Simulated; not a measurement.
Ionisation ladder of bromine, from Br to Br21+. Each ion is in the ground configuration listed by NIST, and IE = E(next ion) - E(this ion). All-electron calculation, Dirac Kohn-Sham, relativistic LDA (MacDonald-Vosko exchange, VWN5 correlation), spin-unpolarised, spherical densities, finite nucleus; open shells fill j = l - 1/2 first; Fermi nuclear charge, rms radius 4.1629 fm. Program: a radial shooting solver on a logarithmic mesh with Libxc functionals.

species      configuration  E (hartree)  IE, Delta-SCF (eV)  -e(HOMO) (eV)   HOMO  <r> HOMO (bohr)  IE, NIST (eV)       kind  error (eV)
Br       [Ar] 3d10 4s2 4p5  -2600.67437              12.493          7.816  4p3/2             2.12         11.814       exp.      +0.679
Br+      [Ar] 3d10 4s2 4p4  -2600.21528              22.673         17.390  4p3/2             1.97         21.591       exp.      +1.082
Br2+     [Ar] 3d10 4s2 4p3  -2599.38207              33.890         28.127  4p3/2             1.86          34.87       exp.      -0.981
Br3+     [Ar] 3d10 4s2 4p2  -2598.13663              46.786         40.538  4p1/2             1.74          47.78       exp.      -0.996
Br4+     [Ar] 3d10 4s2 4p1  -2596.41727              59.723         53.151  4p1/2             1.67          59.60       exp.      +0.128
Br5+         [Ar] 3d10 4s2  -2594.22251              88.926         81.449  4s1/2             1.46          87.39       exp.      +1.536
Br6+         [Ar] 3d10 4s1  -2590.95454              103.90         96.440  4s1/2             1.42          103.0  semi-emp.        +0.9
Br7+             [Ar] 3d10  -2587.13632              192.86         175.76  3d5/2            0.576          192.6       exp.        +0.3
Br8+              [Ar] 3d9  -2580.04872              228.37         210.30  3d5/2            0.558            224     theory        +4.4
Br9+              [Ar] 3d8  -2571.65618              265.77         246.76  3d5/2            0.541            261     theory        +4.8
Br10+             [Ar] 3d7  -2561.88921              304.99         285.08  3d5/2            0.525            301     theory        +4.0
Br11+             [Ar] 3d6  -2550.68089              345.98         325.20  3d5/2            0.511            338     theory        +8.0
Br12+             [Ar] 3d5  -2537.96638              388.68         367.05  3d5/2            0.498            393     theory        -4.3
Br13+             [Ar] 3d4  -2523.68269              434.70         412.16  3d3/2            0.483            436     theory        -1.3
Br14+             [Ar] 3d3  -2507.70776              480.88         457.52  3d3/2            0.472            481     theory        -0.1
Br15+             [Ar] 3d2  -2490.03588              528.65         504.50  3d3/2            0.461            530     theory        -1.3
Br16+             [Ar] 3d1  -2470.60830              577.98         553.06  3d3/2            0.451            577     theory        +1.0
Br17+                 [Ar]  -2449.36775              716.97         693.75  3p3/2            0.486            716  semi-emp.        +0.7
Br18+         [Ne] 3s2 3p5  -2423.01975              763.93         740.32  3p3/2            0.480            761  semi-emp.        +2.9
Br19+         [Ne] 3s2 3p4  -2394.94601              811.63         787.66  3p3/2            0.474            810  semi-emp.        +1.8
Br20+         [Ne] 3s2 3p3  -2365.11914              860.02         835.72  3p3/2            0.468            870  semi-emp.       -10.0
Br21+         [Ne] 3s2 3p2  -2333.51409              920.13         895.23  3p1/2            0.456            921  semi-emp.        -0.7

Reference values: NIST Atomic Spectra Database (exp. = measured, semi-emp. = semi-empirical, theory = theoretical value adopted there). Errors are taken from the NIST values before rounding. The ionisation energy per charge of the ion left behind rises most, in proportion, at Br7+ ([Ar] 3d10), from 14.843 to 24.108 eV. Against the entries that are not theoretical the mean signed error is +0.6 % and the largest +5.7 %. Spin polarisation and multiplet splitting are left out, so open shells lie too high by an amount that depends on their filling.

Beside tabulated values, note that spin-unpolarised runs miss the spin-polarisation part of the exchange energy of open shells.

Timing: 23 timed runs behind this took 0.05 to 0.1 s of wall time each (median 0.07 s), on one thread (processor not recorded).
